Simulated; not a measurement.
Species: cubic cage (HSiO1.5)7(phenylSiO1.5) (charge 0, multiplicity 1).

Problem. Give a relaxed geometry from PBE-D3(BJ)/def2-SVP run with an electronic-structure code.

Solution. the end point of this relaxation.
Bonded distances (Å): Si1–O9 1.665, Si1–O10 1.665, Si1–O11 1.665, Si1–C28 1.852, Si2–O9 1.658, Si2–O12 1.661, Si2–O13 1.661, Si2–H21 1.480, Si3–O12 1.660, Si3–O14 1.660, Si3–O15 1.661, Si3–H22 1.480, Si4–O10 1.659, Si4–O14 1.661, Si4–O16 1.660, Si4–H23 1.480, Si5–O11 1.655, Si5–O17 1.662, Si5–O18 1.662, Si5–H24 1.480, Si6–O13 1.661, Si6–O17 1.660, Si6–O19 1.661, Si6–H25 1.480, Si7–O15 1.661, Si7–O19 1.660, Si7–O20 1.660, Si7–H26 1.480, Si8–O16 1.660, Si8–O18 1.660, Si8–O20 1.661, Si8–H27 1.480, C28–C29 1.412, C28–C33 1.413, C29–C30 1.403, C29–H34 1.101, C30–C31 1.404, C30–H35 1.101, C31–C32 1.405, C31–H36 1.101, C32–C33 1.402, C32–H37 1.101, C33–H38 1.101. Bond angles (°): O9–Si1–O10 110.3, O9–Si1–O11 108.2, O9–Si1–C28 109.4, O10–Si1–O11 108.8, O10–Si1–C28 109.1, O11–Si1–C28 111.0, O9–Si2–O12 109.9, O9–Si2–O13 109.9, O9–Si2–H21 109.1, O12–Si2–O13 109.8, O12–Si2–H21 109.1, O13–Si2–H21 109.0, O12–Si3–O14 110.0, O12–Si3–O15 109.8, O12–Si3–H22 109.1, O14–Si3–O15 109.8, O14–Si3–H22 109.1, O15–Si3–H22 109.0, O10–Si4–O14 109.8, O10–Si4–O16 110.0, O10–Si4–H23 109.0, O14–Si4–O16 109.9, O14–Si4–H23 109.1, O16–Si4–H23 109.0, O11–Si5–O17 109.9, O11–Si5–O18 109.9, O11–Si5–H24 109.6, O17–Si5–O18 109.6, O17–Si5–H24 108.9, O18–Si5–H24 108.9, O13–Si6–O17 109.9, O13–Si6–O19 109.8, O13–Si6–H25 109.1, O17–Si6–O19 109.9, O17–Si6–H25 109.1, O19–Si6–H25 109.1, O15–Si7–O19 109.8, O15–Si7–O20 109.8, O15–Si7–H26 109.0, O19–Si7–O20 109.9, O19–Si7–H26 109.1, O20–Si7–H26 109.1, O16–Si8–O18 109.9, O16–Si8–O20 109.8, O16–Si8–H27 109.1, O18–Si8–O20 109.9, O18–Si8–H27 109.1, O20–Si8–H27 109.1, Si1–O9–Si2 147.3, Si1–O10–Si4 146.5, Si1–O11–Si5 151.8, Si2–O12–Si3 148.5, Si2–O13–Si6 147.7, Si3–O14–Si4 148.2, Si3–O15–Si7 146.4, Si4–O16–Si8 148.4, Si5–O17–Si6 146.1, Si5–O18–Si8 146.2, Si6–O19–Si7 148.7, Si7–O20–Si8 147.9 (the first ones only).
